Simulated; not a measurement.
`[CH3][Al]([CH3])[CH2]O` + `IC1CO1` → `[CH3][Al]([I])[CH2]O` + `CC1CO1`  (formal exchange of groups at the Al–C bond)

Computed with an electronic-structure code on PBE0-D4/def2-TZVP structures; ΔE is electronic, products minus reactants. CCSD(T)/CBS adds triple-zeta CCSD(T) − MP2 to the extrapolated MP2 energy (def2 sets, frozen cores). Functionals use def2-TZVPP. def2 core potentials past Kr. For I outer-core shells are correlated without core-valence functions, which leaves a few kJ/mol of doubt a bond. Each species was taken in one conformer, which may not be the lowest.

Is it downhill or uphill in electronic energy at CCSD(T)/CBS, and by how much? (Best estimate.)

The calculation gave: Downhill: ΔE = -188.1 kJ/mol.

What do these levels give: r2SCAN-D4, r2SCAN, CCSD/def2-TZVPP, CCSD(T)/def2-TZVPP, HF/CBS(def2), MP2/CBS(def2)? (Best estimate.)

The calculation gave: r2SCAN-D4 -184.7, r2SCAN -184.7, CCSD/def2-TZVPP -191.7, CCSD(T)/def2-TZVPP -186.9, HF/CBS(def2) -215.1, MP2/CBS(def2) -191.7 kJ/mol.

Largest T1 diagnostic among the species: 0.011.

In def2-TZVPP, CCSD(T) changes the Hartree–Fock value by +30.0 kJ/mol (the triples alone add +4.8 kJ/mol) and MP2 changes it by +26.4 kJ/mol. From PBE to PBE0 (25 % exact exchange), in def2-TZVPP and without D4, ΔE moves by −13.5 kJ/mol.

Wall-clock times of runs on species here (7 to 14 atoms): PBE0-D4/def2-TZVPP single point (4 runs), 3.4 to 4.4 s each; PBE0-D4/def2-TZVP vibrational analysis (3 runs), 2 to 4.5 min each. They ran on 2 to 4 threads of Arm Neoverse V1 or Intel Xeon Platinum 8259CL (where recorded). Some hosts were shared, so the times are rough. The program was a development build.
